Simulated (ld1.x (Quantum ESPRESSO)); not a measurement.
## zirconium: RRKJ pseudisation with PW91, fully relativistic reference atom.

* Element: zirconium
* Generator: ld1.x (Quantum ESPRESSO) 7.5
* Type: norm-conserving RRKJ (Kleinman–Bylander form)
* Functional: PW91
* Relativity: fully relativistic
* Frozen core: [Kr]
* Valence charge: 4
* Reference configuration: 4d3 5s1 5p0
* Partial waves: 5s (bound): rc 3.15 bohr; 5p (bound, empty): rc 3.75 bohr; 4d (bound): rc 2.60 bohr
* Local potential: the d channel
* Core correction: Bessel-smoothed model core inside 1.45 bohr

Open shells are filled in proportion to 2j + 1 (rel_dist='average').

(1) Is a potential produced?

Results:

(1) No. ld1.x (Quantum ESPRESSO) 7.5 stopped with "compute_chi: n is too large": the Bessel-function wave could not be built (negative determinant in compute_phi), and the routine for χ then failed on it.

Run time: the run behind this lasted 0.18 s of wall time on one thread (processor not recorded).
